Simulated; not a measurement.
Consider the cleavage of the B–Si bond: `CB(C)[SiH3]` + NH₃ → `CB(C)N` + SiH₄.

Computed with an electronic-structure code on PBE0-D4/def2-TZVP structures; ΔE is electronic, products minus reactants. CCSD(T)/CBS adds triple-zeta CCSD(T) − MP2 to the extrapolated MP2 energy (def2 sets, frozen cores). This one scheme is used for every species. DFT in def2-TZVPP. HSE06 is defined as in plane-wave codes. One conformer a species, not always the lowest.

| level | ΔE (eV) |
| --- | --- |
| HSE06-D4 | -1.53 |
| ωB97M-V | -1.64 |
| B2PLYP | -1.67 |
| r2SCAN0 | -1.61 |
| BHLYP | -1.71 |
| RPA@PBE/def2-TZVPP | -1.62 |
| CCSD/def2-SVP | -1.82 |
| HF/CBS(def2) | -1.72 |

Q: What does CCSD(T)/CBS give? (Estimate.)

A: Computed: -1.59 eV. The listed levels differ from it by 0.06, -0.05, -0.08, -0.02, -0.12, -0.03, -0.23, -0.13 eV.

Q: What do rigid-rotor, harmonic-oscillator terms from PBE0-D4/def2-TZVP frequencies (298.15 K, 1 bar) make of the CCSD(T)/CBS value? (Estimate.)

A: The calculation gave: ΔZPE = +0.03 eV, ΔH = -1.60 eV, ΔS = -33 J/(mol·K), ΔG = -1.50 eV. Modes under 50 cm⁻¹ make the entropy rough.

Largest T1 diagnostic among the species: 0.011.

From BLYP to BHLYP (50 % exact exchange), in def2-TZVPP and without D4, ΔE moves by −0.08 eV. Leaving LDA and LC-ωPBE aside and taking each functional with its dispersion term where it has one, the values, not all of them listed here, spread over 0.20 eV, from CAM-B3LYP-D4 to revPBE-D4. LDA lies −0.10 eV from PBE without D4. The D4 term adds +0.04 eV with B3LYP and +0.02 eV with PBE0; it sums over pairs of atoms, weighted by their polarisabilities, and B3LYP, whose exchange is more repulsive, gets the larger term.

B3LYP here is the variant with VWN-RPA as its local correlation; programs differ in this.

CCSD(T)/CBS has its own doubt, a few kJ/mol and more with outer-core shells, so smaller differences from it don't rank the levels.

Wall times of runs on species here (4 to 13 atoms): LC-wPBE/def2-TZVPP single point, 0.75 s on 2 threads; PBE0-D4/def2-TZVPP single point (4 runs), 0.45 to 3.1 s each on 2 to 4 threads; CCSD(T)/def2-SVP single point (4 runs), 0.15 to 5 s each on 2 to 4 threads; HSE06-D4/def2-TZVPP single point, 4.3 s on 2 threads; PBE0-D4/def2-TZVP relaxation (4 runs), 2 to 44 s each on 2 to 4 threads; PBE0-D4/def2-TZVP vibrational analysis (4 runs), 7.5 s to 3.2 min each on 2 to 4 threads. They ran on AMD EPYC 7R13 or Arm Neoverse V2 (where recorded). Some hosts were shared, so the times are rough. The program was a development build.
